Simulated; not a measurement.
## Energy profile

The step: SiH₂Cl₂ ([Cl][SiH2][Cl]) + CH₄O ([CH3][OH]) → CH₄Cl₂OSi ([CH3][O][SiH]([Cl])[Cl]) + H₂; bonds formed: Si1–O7, H2–H6; bonds broken: Si1–H2, H6–O7 (atoms numbered as in the saddle structure below).

| atom | x (Å) | y (Å) | z (Å) |
| --- | --- | --- | --- |
| Si1 | 0.1045 | -1.0100 | -0.7258 |
| H2 | 1.3250 | -1.3794 | 0.3852 |
| Cl3 | 1.2956 | -1.8346 | -2.2003 |
| Cl4 | -1.1728 | -2.2943 | 0.2703 |
| H5 | -0.8677 | -0.3020 | -1.5940 |
| H6 | 1.1079 | -0.3585 | 0.7072 |
| O7 | 0.4986 | 0.4817 | 0.1979 |
| C8 | -0.4035 | 1.4856 | 0.6612 |
| H9 | -1.1245 | 1.6822 | -0.1334 |
| H10 | -0.9271 | 1.1400 | 1.5535 |
| H11 | 0.1640 | 2.3892 | 0.8781 |

Electronic energies by CCSD(T) at an estimated basis limit (MP2 extrapolated from triple and quadruple zeta, plus CCSD(T) − MP2 in triple zeta), on PBE0-D4/def2-TZVP structures; CH6Cl2OSi, closed shell; no counterpoise correction. Program: an electronic-structure code. Basis: def2-TZVPP and def2-QZVPP. Cores are frozen in the correlated methods. Extrapolation: Hartree–Fock as exp(−7.88 √X), correlation as X^−2.97.

Task: Give the profile in kJ/mol, counted from the separated reactants. (Judge from chemistry; the value comes from the calculation.)

Result: Computed:
| point | kJ/mol |
| --- | --- |
| separated: SiH2Cl2 (linked as [Cl][SiH2][Cl]; Si1, H2, Cl3, Cl4, H5; singlet) + CH4O (linked as [CH3][OH]; H6, O7, C8, H9, H10, H11; singlet) | 0.0 |
| start structure | -21.1 |
| saddle | 128.8 |
| end structure | -95.7 |
| separated: CH4Cl2OSi (linked as [CH3][O][SiH]([Cl])[Cl]; Si1, Cl3, Cl4, H5, O7, C8, H9, H10, H11; singlet) + H2 (H2, H6; singlet) | -92.4 |

No T1 diagnostic of these runs exceeds 0.011.

For scale, one of the runs: CCSD(T)/def2-TZVPP, 272 basis functions, launched by `dft run in.yaml --threads 8 --pin off --events-out ev --progress --plain --max-ram 19148MiB`. The run took 34 s on 8 CPU threads of an Intel Xeon 6975P-C (shared host), with 7.5 GiB of host memory at its peak.
